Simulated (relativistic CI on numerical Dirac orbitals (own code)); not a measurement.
## Electric-dipole lines of Ac LXXVIII

Calculated at this level of theory: Dirac-Coulomb-Breit CI, separate exchange-only KLI orbitals for each configuration, model QED, unscaled Slater integrals (own radial code, finite nucleus).

CI space (outside the closed core [Ne]): 3s2, 3s.3p, 3p2, 3s.3d, 3d2, 3p.3d, 3p.4s, 3d.4s, 3s.4s, 3s.4p, 3s.4d, 3s.4f, 3s.5s, 3s.5p, 4s2, 3s.5d. Levels of other configurations are missing.

```tsv
λ vac (Å)	Lower	Upper	A (s⁻¹)	gf	Branching (%)
1.8934	3s.3p 3P°_2 [5]	3s.5d 3D_3 [66]	1.41e+14	5.31e-01	72.5
2.2843	3s.3p 3P°_1 [3]	3s.4d 3D_2 [45]	1.91e+14	7.45e-01	77.9
2.6794	3s.3p 3P°_2 [5]	3s.4d 3D_3 [46]	2.67e+14	2.01e+00	99.8
2.7058	3s.3p 1P°_1 [6]	3s.4d 1D_2 [47]	2.38e+14	1.31e+00	89.3
2.7866	3p2 1D_2 [7]	3s.4f 3F°_3 [49]	1.29e+14	1.06e+00	22.7
2.8099	3s.3d 3D_1 [9]	3s.4f 3F°_2 [48]	4.76e+14	2.82e+00	83.7
2.8222	3s.3d 3D_2 [10]	3s.4f 3F°_3 [49]	3.94e+14	3.30e+00	69.2
2.9146	3s.3d 3D_3 [11]	3s.4f 3F°_4 [50]	5.43e+14	6.23e+00	99.6
2.9238	3s.3d 1D_2 [13]	3s.4f 1F°_3 [51]	5.13e+14	4.61e+00	94.1
3.1153	3s.3p 3P°_2 [5]	3s.4s 3S_1 [36]	1.12e+14	4.88e-01	64.0
10.548	3s.3p 3P°_1 [3]	3s.3d 3D_2 [10]	1.70e+13	1.41e+00	99.9
10.664	3p2 3P_0 [4]	3p.3d 3D°_1 [14]	1.11e+13	5.67e-01	99.0
10.678	3p.3d 3F°_3 [16]	3d2 1G_4 [31]	7.39e+12	1.14e+00	91.8
10.694	3p2 1D_2 [7]	3p.3d 3D°_2 [19]	8.64e+12	7.41e-01	45.8
10.736	3s.3p 3P°_2 [5]	3p2 3P_2 [17]	1.09e+13	9.41e-01	50.7
10.794	3s.3d 3D_3 [11]	3p.3d 3D°_3 [25]	6.02e+12	7.36e-01	53.1
10.858	3s2 1S_0 [1]	3s.3p 1P°_1 [6]	1.48e+13	7.85e-01	99.9
11.112	3s.3d 3D_2 [10]	3p.3d 3F°_3 [20]	1.68e+13	2.18e+00	94.6
11.155	3s.3d 3D_3 [11]	3p.3d 3F°_4 [23]	1.00e+13	1.68e+00	99.9
11.196	3s.3p 1P°_1 [6]	3p2 3P_2 [17]	1.06e+13	9.95e-01	49.3
```

Terms are leading LS components. Brackets give the number of a level in order of energy, since labels repeat. The list gives strong lines, with weight on those to low levels, without lines whose two gauges differ by over a factor of 2.5. Levels whose partners in the same complex of configurations lie outside the list can be far off, and so can their lines. Rates are taken at the computed energies, electric ones in the length gauge.

At this charge energies of transitions that change n are usually good to better than 1 %, and those within a shell (Δn = 0) to a few per cent.

LS names give the leading component of a level, which can be under half, so a name can repeat, a term be missing and a line seem to break the LS rules.

Timing: the calculation behind this took 1.1 s (wall time) on one thread (processor not recorded).
